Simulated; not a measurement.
Gas-phase electronic energies from the program, PBE0-D4/def2-TZVP geometries. CCSD(T)/CBS is the MP2 limit (def2-TZVPP, def2-QZVPP) plus CCSD(T) − MP2 in def2-TZVPP, frozen cores. For Br outer-core shells are correlated without core-valence functions, which leaves a few kJ/mol of doubt a bond. Scalar relativity is left out up to krypton. Each species was taken in one conformer, which may not be the lowest.

Consider the silylene formation by 1,1-elimination: `CO[Si](C)(O)Br` → `COC` + `O[Si]Br`.

```json
{"species": "`CO[Si](C)(O)Br`", "MP2/def2-QZVPP energy (Eh)": "-3092.84794"}
{"species": "`COC`", "MP2/def2-QZVPP energy (Eh)": "-154.77820"}
{"species": "`O[Si]Br`", "MP2/def2-QZVPP energy (Eh)": "-2937.93092"}
```

Problem. Work out ΔE.

Solution. ΔE = (-154.77820) + (-2937.93092) − (-3092.84794) = 0.13882 Eh = +87.1 kcal/mol. CCSD(T)/CBS gives +82.7 kcal/mol.

Largest T1 diagnostic among the species: 0.012.

In def2-TZVPP, CCSD(T) changes the Hartree–Fock value by +1.3 kcal/mol (the triples alone add −0.1 kcal/mol) and MP2 changes it by +6.5 kcal/mol. From PBE to PBE0 (25 % exact exchange), in def2-TZVPP and without D4, ΔE moves by +6.0 kcal/mol.

Wall times of runs on species here: PBE0-D4/def2-TZVP vibrational analysis (2 runs), 36 s to 2.8 min each. They ran on 2 to 4 threads of Arm Neoverse V1 (where recorded). Some shared hosts; development build.
